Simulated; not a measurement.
The structure below was handed to an optimiser as a first guess. C3H12Si2 (intended: SMILES CC(C)([SiH3])[SiH3]), every atom displaced at random, sigma 0.10 A.

```xyz
17

C     -0.0503    -0.7485     1.2499
C     -0.0495    -0.1899     0.0167
C      0.1344    -1.0336    -1.2643
Si    -1.3672     0.8497    -0.2769
Si     1.2853     0.8131     0.0938
H     -0.7956    -1.4769     1.1827
H     -0.1175    -0.2832     2.2341
H      0.7322    -1.5862     1.3660
H      0.0910    -0.4116    -2.3145
H     -0.8559    -1.5259    -1.2836
H      0.9381    -1.7826    -1.0435
H     -2.8193     0.1216    -0.2000
H     -1.5720     1.9647     1.2452
H     -1.3003     1.6378    -1.3016
H      1.5082     1.9996     1.2554
H      2.6666     0.0009     0.2387
H      1.5719     1.6509    -1.1980
```
Charge 0, spin multiplicity 1.

Method: PBE-D3(BJ)/def2-TZVP, restricted.

After 9 energy evaluations the energy has fallen by 109.2 kcal/mol and the intended bonds are there. Against the start: Newly counted as bonds: Si4–H13 (1.90 → 1.50 Å). The end point (C2v): minimum.

Final geometry:
Bonds (Å): C1–C2 1.543, C1–H6 1.103, C1–H7 1.100, C1–H8 1.103, C2–C3 1.543, C2–Si4 1.895, C2–Si5 1.895, C3–H9 1.100, C3–H10 1.103, C3–H11 1.103, Si4–H12 1.500, Si4–H13 1.497, Si4–H14 1.497, Si5–H15 1.497, Si5–H16 1.500, Si5–H17 1.497; angles (°): C2–C1–H6 111.0, C2–C1–H7 112.3, C2–C1–H8 111.0, H6–C1–H7 107.6, H6–C1–H8 107.2, H7–C1–H8 107.6, C1–C2–C3 110.5, C1–C2–Si4 109.3, C1–C2–Si5 109.3, C3–C2–Si4 109.3, C3–C2–Si5 109.3, Si4–C2–Si5 109.2, C2–C3–H9 112.3, C2–C3–H10 110.9, C2–C3–H11 111.0, H9–C3–H10 107.6, H9–C3–H11 107.6, H10–C3–H11 107.2, C2–Si4–H12 109.1, C2–Si4–H13 110.9, C2–Si4–H14 110.9, H12–Si4–H13 108.5, H12–Si4–H14 108.5, H13–Si4–H14 108.9, C2–Si5–H15 110.9, C2–Si5–H16 109.1, C2–Si5–H17 110.9, H15–Si5–H16 108.5, H15–Si5–H17 108.8, H16–Si5–H17 108.5.

Another start of this set ends 26.8 kcal/mol lower at this level (C[Si](C)(C)[SiH3]; C3v). Bonds are judged by distance (1.2 times the sum of covalent radii, 1.32 for bridging hydrogen, 1.5 where pieces are held stiffly; atoms across a flat four-ring of two O, N, S or halogen bridges, and doubly bridged s-block atoms, are not joined).
